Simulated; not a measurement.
Species: Rf+. Configuration: [Rn] 5f14 6d1 7s2. All-electron calculation, scalar-relativistic Kohn-Sham, PBEsol, spin-unpolarised, spherical densities, point nucleus. Program: a radial shooting solver on a logarithmic mesh with Libxc functionals.

Normalised radial functions P(r) = r R(r), r in bohr:

r	5d	6s	6d
0.0004846	0.0000	0.0723	0.0000
0.000662	0.0000	0.0863	0.0000
0.0009116	0.0000	0.1025	0.0000
0.001245	0.0001	0.1195	0.0000
0.001701	0.0002	0.1366	0.0001
0.002324	0.0005	0.1517	0.0001
0.003201	0.0011	0.1615	0.0003
0.004373	0.0025	0.1602	0.0006
0.005974	0.0055	0.1412	0.0014
0.008162	0.0121	0.0968	0.0030
0.01124	0.0266	0.0196	0.0066
0.01536	0.0554	-0.0817	0.0137
0.02098	0.1103	-0.1839	0.0272
0.02889	0.2084	-0.2354	0.0513
0.03947	0.3509	-0.1670	0.0862
0.05392	0.5112	0.0402	0.1254
0.07366	0.5903	0.2756	0.1439
0.1014	0.4155	0.2882	0.0993
0.1386	-0.0920	-0.0616	-0.0269
0.1893	-0.6796	-0.4319	-0.1685
0.2587	-0.7511	-0.2297	-0.1730
0.3562	0.0477	0.4519	0.0404
0.4866	1.0798	0.5569	0.2725
0.6648	1.4099	-0.2708	0.2329
0.9082	0.9528	-1.0553	-0.1051
1.251	0.3669	-1.0190	-0.4929
1.709	0.0826	-0.5207	-0.6825
2.334	0.0096	-0.1497	-0.6464
3.215	0.0004	-0.0212	-0.4628
4.392	0.0000	-0.0013	-0.2458
6	0.0000	0.0000	-0.0892
8.197	0.0000	0.0000	-0.0195

5d: eigenvalue -177.74 eV, 2 radial nodes at r = 0.132, 0.351 bohr, <r> = 0.688 bohr, 90 % of the charge inside 0.997 bohr. 6s: eigenvalue -86.187 eV, 5 radial nodes at r = 0.0120, 0.0513, 0.133, 0.289, 0.612 bohr, <r> = 1.14 bohr, 90 % of the charge inside 1.61 bohr. 6d: eigenvalue -9.426 eV, 3 radial nodes at r = 0.131, 0.340, 0.837 bohr, <r> = 2.44 bohr, 90 % of the charge inside 3.80 bohr.

The run behind this needed 0.29 s of wall time on one thread of Arm Neoverse N1. The host was shared with other jobs.
